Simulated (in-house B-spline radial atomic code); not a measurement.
Radial electron density of Lr⁷⁺, [Rn] (5f5/2)6 (5f7/2)4. Method: Dirac-Hartree-Fock, average of the jj configuration, Fermi nucleus of rms radius 5.94651 fm. Calculated with a radial B-spline atomic code at the basis-set limit.

Columns: r (bohr), 4πr²n(r) (electrons per bohr), bar.

```
0.000194     5.06 #
0.000241    6.956 #
0.000299     9.43 ##
0.000371    12.65 ###
 0.00046     16.8 ####
 0.00057     22.1 #####
0.000707    28.86 ######
0.000878    37.39 ########
 0.00109    47.91 ##########
 0.00135    60.51 #############
 0.00168    75.72 ################
 0.00208    92.66 ####################
 0.00258    111.3 ########################
  0.0032    130.4 ############################
 0.00397    148.2 ################################
 0.00492    162.5 ###################################
  0.0061    170.9 #####################################
 0.00757    171.9 #####################################
 0.00939    165.5 ####################################
  0.0117    155.2 #################################
  0.0145    148.2 ################################
  0.0179    151.3 #################################
  0.0222    167.8 ####################################
  0.0276      191 #########################################
  0.0342    204.7 ############################################
  0.0425      197 ##########################################
  0.0527    175.8 ######################################
  0.0653    168.2 ####################################
   0.081    187.4 ########################################
   0.101    204.7 ############################################
   0.125    182.3 #######################################
   0.155    142.6 ###############################
   0.192    138.4 ##############################
   0.238    155.1 #################################
   0.295    133.7 #############################
   0.366    83.55 ##################
   0.454     58.4 #############
   0.564    56.49 ############
   0.699       48 ##########
   0.867    33.13 #######
    1.08     21.3 #####
    1.33    12.71 ###
    1.66    5.457 #
    2.05    1.582 
    2.55   0.2485 
    3.16  0.01997 
    3.92 0.0006624 
    4.86 7.46e-06
```

On this grid the curve has 4 maxima, near 0.00757, 0.0342, 0.101, 0.238 bohr.

The 5f5/2 radial function P(r) = rR(r), positive near the nucleus, with its small component Q(r) (sign convention: Q ≈ (P' + κP/r)/2c):

```json
{"r (bohr)": "0.0145", "P": "0.00136", "Q": "0.001866"}
{"r (bohr)": "0.0222", "P": "0.005605", "Q": "0.005216"}
{"r (bohr)": "0.0342", "P": "0.02196", "Q": "0.0133"}
{"r (bohr)": "0.0527", "P": "0.07621", "Q": "0.02893"}
{"r (bohr)": "0.081", "P": "0.2175", "Q": "0.04944"}
{"r (bohr)": "0.125", "P": "0.47", "Q": "0.05886"}
{"r (bohr)": "0.192", "P": "0.6418", "Q": "0.03588"}
{"r (bohr)": "0.295", "P": "0.3004", "Q": "-0.008813"}
{"r (bohr)": "0.454", "P": "-0.6007", "Q": "-0.03181"}
{"r (bohr)": "0.699", "P": "-1.183", "Q": "-0.01993"}
{"r (bohr)": "1.08", "P": "-0.8852", "Q": "-0.004503"}
{"r (bohr)": "1.66", "P": "-0.3265", "Q": "0.0001545"}
{"r (bohr)": "2.55", "P": "-0.04996", "Q": "0.0001947"}
{"r (bohr)": "3.92", "P": "-0.00192", "Q": "1.204e-05"}
```

Timing: the calculation behind this took 1.9 s (wall time) on one thread (processor not recorded).
